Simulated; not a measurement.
Reactions of `B[SiH2]OBF`.

Computed with an electronic-structure code on PBE0-D4/def2-TZVP structures; ΔE is electronic, products minus reactants. CCSD(T)/CBS adds triple-zeta CCSD(T) − MP2 to the extrapolated MP2 energy (def2 sets, frozen cores). This one scheme is used for every species. Functionals use def2-TZVPP. Elements past krypton have def2 core potentials. For Sb, Se, Te outer-core shells are correlated without core-valence functions, which leaves a few kJ/mol of doubt a bond. Scalar relativity is left out up to krypton. One conformer a species, not always the lowest. Close contacts that the SMILES don't draw, and that count in the energies: H···Al 1.99 Å in `B[NH][AlH][Cl]`.

```json
{"reaction": "`B[SiH2]OBF` + `[NH2][AlH][Cl]` → `B[NH][AlH][Cl]` + `FBO[SiH3]`", "CCSD(T)/CBS(def2) (eV)": "-1.52"}
{"reaction": "`B[SiH2]OBF` + `O=C[SeH]` → `B[Se]C=O` + `FBO[SiH3]`", "CCSD(T)/CBS(def2) (eV)": "-1.25"}
{"reaction": "`B[SiH2]OBF` + `C#N` → `B[SiH2]C#N` + `OBF`", "CCSD(T)/CBS(def2) (eV)": "0.42"}
{"reaction": "`B[SiH2]OBF` + `N[SiH2][TeH]` → `B[Te][SiH2]N` + `FBO[SiH3]`", "CCSD(T)/CBS(def2) (eV)": "-1.03"}
{"reaction": "`B[SiH2]OBF` + `B[SiH2]O` → `BO[SiH2]B` + `FBO[SiH3]`", "CCSD(T)/CBS(def2) (eV)": "?"}
{"reaction": "`B[SiH2]OBF` + `[CH3][SbH][CH3]` → `[BH2][Sb]([CH3])[CH3]` + `FBO[SiH3]`", "CCSD(T)/CBS(def2) (eV)": "-0.32"}
{"reaction": "`B[SiH2]OBF` + `O[SiH2]F` → `B[SiH2]O[SiH2]F` + `OBF`", "CCSD(T)/CBS(def2) (eV)": "?"}
{"reaction": "`B[SiH2]OBF` + `N[SiH3]` → `FBN[SiH3]` + `B[SiH2]O`", "CCSD(T)/CBS(def2) (eV)": "?"}
{"reaction": "`B[SiH2]OBF` + NH₃ → `NBF` + `B[SiH2]O`", "CCSD(T)/CBS(def2) (eV)": "0.22"}
{"reaction": "`B[SiH2]OBF` + HCl → `B[SiH2]Cl` + `OBF`", "CCSD(T)/CBS(def2) (eV)": "-0.11"}
```

(1) Fill in the missing values. (Estimate.)

Largest T1 diagnostic: 0.016, for `B[Se]C=O`.

## Answers

(1) Computed: `B[SiH2]OBF` + `B[SiH2]O` → `BO[SiH2]B` + `FBO[SiH3]`: -1.72 eV; `B[SiH2]OBF` + `O[SiH2]F` → `B[SiH2]O[SiH2]F` + `OBF`: -0.19 eV; `B[SiH2]OBF` + `N[SiH3]` → `FBN[SiH3]` + `B[SiH2]O`: +0.20 eV.

Wall times of runs on species here (2 to 12 atoms): PBE0-D4/def2-TZVPP single point (23 runs), 0.2 to 4.3 s each on 2 to 4 threads; PBE0-D4/def2-TZVP relaxation (23 runs), 0.65 to 80 s each on 2 to 4 threads; CCSD(T)/def2-TZVPP single point (23 runs), 0.25 s to 3.3 min each on 2 to 4 threads, plus one NVIDIA H100 GPU for one of the runs; PBE0-D4/def2-TZVP vibrational analysis (21 runs), 1.5 s to 2.3 min each on 2 to 4 threads. They ran on various AMD EPYC, Arm Neoverse and Intel Xeon processors (where recorded). Some hosts and some GPUs were shared with other jobs. The program was a development build.
